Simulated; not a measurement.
The input (input.yaml):

```yaml
crystal:
  periodic: [false, false, false]
  atoms:
    - { symbol: Ta, position_ang: [0.0, 0.0, 0.0] }
    - { symbol: "N", position_ang: [2.51, 0.0, 0.0] }
    - { symbol: H, position_ang: [3.04, -0.5118, 0.762] }
    - { symbol: H, position_ang: [3.04, 0.5118, -0.762] }
    - { symbol: F, position_ang: [0.0, 0.0, 1.93] }
    - { symbol: F, position_ang: [0.0, 0.0, -1.93] }
    - { symbol: F, position_ang: [-0.965, 1.6714, 0.0] }
    - { symbol: O, position_ang: [-1.01, -1.7493, 0.0] }
    - { symbol: H, position_ang: [-1.6563, -1.7655, 0.776] }
    - { symbol: Br, position_ang: [0.9302, -2.3695, 1.4909] }
    - { symbol: H, position_ang: [2.2528, -1.1603, 0.7301] }
basis:
  gaussian: { orbitals: def2-SVP }
hamiltonian:
  xc: pbe
relax:
  f_tol: 0.15
  max_steps: 25
  restrain:
    - { distance: [0, 9], at: 2.65, k: 30.0 }
    - { distance: [10, 1], at: 1.06, k: 30.0 }
    - { distance: [0, 1], at: 3.36, k: 30.0 }
    - { distance: [10, 9], at: 2.75, k: 30.0 }
```

Command:

```bash
$ dft run input.yaml --threads 4 --pin off --max-ram 5120MiB --backend cpu --events-out ev --progress --plain --runs-dir out
```

Hardware: 4 threads of Arm Neoverse V2, with other jobs on the host.

Roughly how long does this run take, and how much memory?

34 s, with a peak of 0.25 GiB, for 14 ionic steps.
